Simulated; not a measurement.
All-electron atom: Ta in [Xe] 4f14 5d2 6s2 6p1 (not the ground configuration). Calculated with a radial shooting solver on a logarithmic mesh with Libxc functionals: scalar-relativistic Kohn-Sham, PBE, spin-unpolarised, spherical densities, point nucleus.

Normalised radial functions P(r) = r R(r), r in bohr:

r              5p
0.001785   0.0042
0.002439   0.0071
0.003359   0.0120
0.004625   0.0203
0.006319   0.0335
0.008702   0.0547
0.01198    0.0869
0.01637    0.1303
0.02255    0.1842
0.0308     0.2327
0.04242    0.2470
0.05841    0.1793
0.0798     0.0051
0.1099    -0.2337
0.1513    -0.3534
0.2068    -0.1605
0.2847     0.2874
0.389      0.5275
0.5357     0.1804
0.7377    -0.5344
1.008     -0.9922
1.388     -0.9136
1.896     -0.5243
2.611     -0.1852
3.596     -0.0378
4.912     -0.0040
6.765     -0.0002
9.316     0.0000
12.73     0.0000

5p: eigenvalue -42.918 eV, 3 radial nodes at r = 0.0804, 0.234, 0.584 bohr, <r> = 1.29 bohr, 90 % of the charge inside 1.88 bohr.

The calculation behind this took 0.23 s of wall time on one thread (processor not recorded).
